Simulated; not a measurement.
# CH7SeSn+: structure from calculated spectroscopic constants

These gas-phase data were calculated for one isomer of CH7SeSn+ at B3LYP-D3(BJ)/def2-SVP (harmonic, unscaled wavenumbers; equilibrium rotational constants with average atomic masses):

| Property | Result |
| --- | --- |
| rotational constants | 8.317, 1.146, 1.04 GHz |
| all wavenumbers above 1500 cm⁻¹ | 3209, 3197, 3071, 2393, 1996, 1989, 1954 |

Candidates:

(1) `[SeH2+][CH2][SnH3]`, a singlet
(2) `[CH3][SnH2][SeH2+]`, a singlet
(3) `C[SeH+][SnH3]`, a singlet

Q: Which candidate do the data belong to?

A: Candidate (3). 3 modes lie between 1650 and 2000 cm⁻¹, one for each Sn–H bond, while (2) has 2. 3 modes lie between 2750 and 3290 cm⁻¹, one for each C–H bond, while (1) has 2.

The same quantities for all candidates:

|  | rotational constants (GHz) | wavenumbers above 1500 cm⁻¹ | E above the lowest, B3LYP-D3(BJ)/def2-SVP (kcal/mol) |
| --- | --- | --- | --- |
| (1) | 15.39, 0.8095, 0.7875 | 3182, 3090, 2381, 2344, 1982, 1964, 1941 | 35.8 |
| (2) | 6.885, 1.165, 1.029 | 3184, 3165, 3055, 2410, 2395, 1972, 1947 | 0.0 |
| (3) | 8.317, 1.146, 1.04 | 3209, 3197, 3071, 2393, 1996, 1989, 1954 | 3.3 |

Each candidate is one conformer. Atoms past krypton carry core potentials. Programs: an electronic-structure code.

Cost: 6 timed runs behind this (inputs of 10 atoms) took 34 s to 2.8 min of wall time each (median 97 s), on 2 threads of Intel Xeon at 2.7 GHz. Launch command: `dft run input.yaml --threads 2 --pin off --max-ram 4350MiB --events-out events.jsonl --progress --plain --runs-dir runs`. The hosts were shared, so the times are rough. The program was a development build.
